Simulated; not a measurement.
`C[O][InH][C]#N` + CH₃OH → `C[O][InH][O]C` + `C#N` at 400 K and 1 bar (ligand exchange at the In–C bond).

Gas-phase electronic energies from the program, PBE0-D4/def2-TZVP geometries. CCSD(T)/CBS adds triple-zeta CCSD(T) − MP2 to the extrapolated MP2 energy (def2 sets, frozen cores). This one scheme is used for every species. def2 core potentials past Kr. For In outer-core shells are correlated without core-valence functions, which leaves a few kJ/mol of doubt a bond. One conformer a species, not always the lowest.

| species | CCSD(T)/CBS energy (Eh) | H − E (kJ/mol) | S (J/(mol·K)) |
| --- | --- | --- | --- |
| `C[O][InH][C]#N` | -398.17531 | 178.6 | 406.6 |
| CH₃OH | -115.61712 | 151.2 | 252.6 |
| `C[O][InH][O]C` | -420.46517 | 270.6 | 448.6 |
| `C#N` | -93.32098 | 56.1 | 211.9 |

H − E and S are ideal-gas, rigid-rotor, harmonic terms from PBE0-D4/def2-TZVP, for one conformer and one mirror image of each species. 1 Eh = 2625.50 kJ/mol, R = 8.31446 J/(mol·K).

Task: By hand: ΔE, ΔH, ΔS and ΔG.

Result: ΔE = (-420.46517) + (-93.32098) − (-398.17531) − (-115.61712) = 0.00628 Eh = 16.5 kJ/mol. Δ(H − E) = 270.6 + 56.1 − 178.6 − 151.2 = -3.1, so ΔH = 13.4 kJ/mol. ΔS = 448.6 + 211.9 − 406.6 − 252.6 = 1.3 J/(mol·K). ΔG = 13.4 − 400 × (1.3)/1000 = 12.9 kJ/mol.

Task: By hand: the equilibrium constant, and the temperature at which ΔG would vanish if ΔH and ΔS stayed fixed.

Result: log₁₀ K = −ΔG/(RT ln 10) = -1.7. ΔG = 0 at ΔH/ΔS = 10308 K, far beyond where these terms or the molecules hold.

The number of gas molecules stays the same, so ΔS is small and ΔH decides. A doubt of 5 kJ/mol in ΔE shifts log₁₀ K by 0.7 here. Other conformers and mirror images would add mixing entropy, several J/(mol·K) or more a flexible species. Modes under 60 cm⁻¹, often nearly free rotors, make the harmonic entropy too high. These are equilibria of isolated gas molecules and say nothing of rates. Largest T1 diagnostic: 0.017 (customary marks: 0.02 for closed shells, 0.045 for open ones).

Wall-clock times of runs on species here (3 to 12 atoms): PBE0-D4/def2-TZVP relaxation (4 runs), 1.3 s to 2.6 min each; PBE0-D4/def2-TZVP vibrational analysis (4 runs), 3.6 s to 3.9 min each. They ran on 2 to 4 threads of Arm Neoverse V1 or Arm Neoverse V2 (where recorded). Some hosts were shared with other jobs. The program was a development build.
